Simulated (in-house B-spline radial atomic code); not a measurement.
Inner levels of francium as electrons are removed. A shift is the extra binding of the orbital against the neutral atom ([Rn] 7s1). Computed with a B-spline radial code for spherical atoms: non-relativistic Hartree-Fock, average of the configuration, point nuclei.

This level leaves out relativity, spin-orbit splitting included, which matters for heavy ions.

```
  ion      configuration  shift of 1s (eV)  shift of 2p (eV)  shift of 3d (eV)  radius of 1s (bohr)  radius of 2p (bohr)  radius of 3d (bohr)  Σ<r²> (bohr²)  change of density at nucleus (bohr⁻³)
Fr41+          [Kr] 4d10           1750.71           1758.57           1738.14             0.017388             0.061602              0.14893         3.1535                                  58.26
Fr42+           [Kr] 4d9           1838.95           1845.27           1817.93             0.017388             0.061592              0.14894         2.9862                                 127.89
Fr43+           [Kr] 4d8           1928.36           1933.07           1898.61             0.017388             0.061583              0.14878         2.8226                                 198.88
Fr44+           [Kr] 4d7           2018.92           2021.97           1980.18             0.017389             0.061573              0.14861         2.6628                                 271.26
Fr45+           [Kr] 4d6           2110.65           2111.96           2062.62             0.017389             0.061563              0.14843         2.5066                                 345.02
Fr46+           [Kr] 4d5           2203.54           2203.03           2145.94             0.017389             0.061552              0.14825         2.3538                                 420.17
Fr47+           [Kr] 4d4           2297.59           2295.19           2230.13             0.017389             0.061541              0.14807         2.2044                                 496.68
Fr48+           [Kr] 4d3            2392.8           2388.44            2315.2             0.017389              0.06153              0.14788         2.0584                                 574.59
Fr49+           [Kr] 4d2           2489.17           2482.77           2401.13             0.017389             0.061519              0.14769         1.9155                                 653.89
Fr50+           [Kr] 4d1            2586.7           2578.18           2487.93             0.017389             0.061507               0.1475         1.7758                                 734.58
Fr51+  [Ar] 3d10 4s2 4p6           2685.38           2674.67           2575.59             0.017389             0.061495               0.1473          1.639                                 816.65
Fr52+  [Ar] 3d10 4s2 4p5           2786.05           2768.32            2660.8             0.017388             0.061485              0.14713         1.4963                                 903.95
Fr53+  [Ar] 3d10 4s2 4p4           2887.72            2862.8           2746.66             0.017388             0.061473              0.14695          1.356                                 992.48
Fr54+  [Ar] 3d10 4s2 4p3           2990.36           2958.11           2833.18             0.017387             0.061461              0.14677         1.2179                                1082.24
Fr55+  [Ar] 3d10 4s2 4p2           3093.99           3054.24           2920.36             0.017387             0.061449              0.14659         1.0822                                1173.24
```

Cost: 16 timed runs behind this took 0.04 to 0.11 s of wall time each (median 0.06 s), on one thread (processor not recorded).
